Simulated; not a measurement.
Problem. Name a neutral molecule of B, C, F, Si and H with HOMO energy (B3LYP/def2-TZVPP) between -7.90 and -7.60 eV and LUMO energy (B3LYP/def2-TZVPP) between -2.95 and -2.65 eV (PBE0-D4/def2-TZVP geometry).

Solution. `B[SiH](F)CC` (-7.83 eV, -2.73 eV). Other molecules can fit too; these were computed, each in one conformer that needn't be the lowest.

B3LYP here is the variant with VWN-RPA as its local correlation; programs differ in this.

Wall-clock time of a run on this molecule: PBE0-D4/def2-TZVP relaxation, 27 s. It ran on 4 threads of Arm Neoverse V2. Shared host; development build.
